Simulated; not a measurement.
H₂Al₂Cl₄, quintet, geometry from GFN2-xTB of the parent state (such geometries of metal compounds can be far from the true shape) (a higher spin typed on purpose: for a closed-shell molecule this is an excited state); the program with CAM-B3LYP/3-21G.

Input for the program:
Input:
```yaml
crystal:
  periodic: [false, false, false]
  atoms:
    - {symbol: Al, position_ang: [1.33269226, 0.01095824, 0.00037861]}
    - {symbol: Al, position_ang: [-1.33269226, -0.01095824, -0.00037861]}
    - {symbol: H, position_ang: [-0.00976313, 1.18733174, 0.00045250]}
    - {symbol: Cl, position_ang: [2.13067641, 0.01681745, 1.84346011]}
    - {symbol: Cl, position_ang: [2.13171188, 0.01823062, -1.84224920]}
    - {symbol: H, position_ang: [0.00976313, -1.18733174, -0.00045250]}
    - {symbol: Cl, position_ang: [-2.13171188, -0.01823062, 1.84224920]}
    - {symbol: Cl, position_ang: [-2.13067641, -0.01681745, -1.84346011]}
basis:
  gaussian:
    orbitals: 3-21G.json
hamiltonian:
  xc: cam_b3lyp
magnetization: {spin_polarized: false, initial_magnetization: 4}
```
The basis file holds 3-21G in the JSON format of the Basis Set Exchange.

What the program printed (banner, timings and long lists left out):

```
Functional definition: CAM-B3LYP
884 factors; integrals over basis functions are off by at most 1.2e-4 eV
340 factors; integrals over basis functions are off by at most 4.0e-6 eV
mean field evaluation 1: about -62995.0261 eV, gradient 1.7e1 eV
mean field evaluation 2: about -62995.0220 eV, gradient 1.7e1 eV
mean field evaluation 4: about -62996.2731 eV, gradient 2.8e0 eV
mean field evaluation 8: about -62996.3243 eV, gradient 5.3e-2 eV
mean field evaluation 16: about -62996.3243 eV, gradient 2.4e-4 eV
mean field evaluation 32: about -62996.4007 eV, gradient 5.3e-2 eV
mean field evaluation 64: about -62858.3891 eV, gradient 3.2e2 eV
mean field -62996.57955101 eV, -2315.0815978844 hartree, gradient 7.2e-6 eV, S^2 6.000000; 6 other end points of the search recorded, 0 dependent functions left out
reference -62996.57969343 eV, -2315.0816031180 hartree; 50, 46 occupied and 32, 36 virtual orbitals, 884 factors
Total energy: -62996.57969343 eV, -2315.0816031180 hartree
```
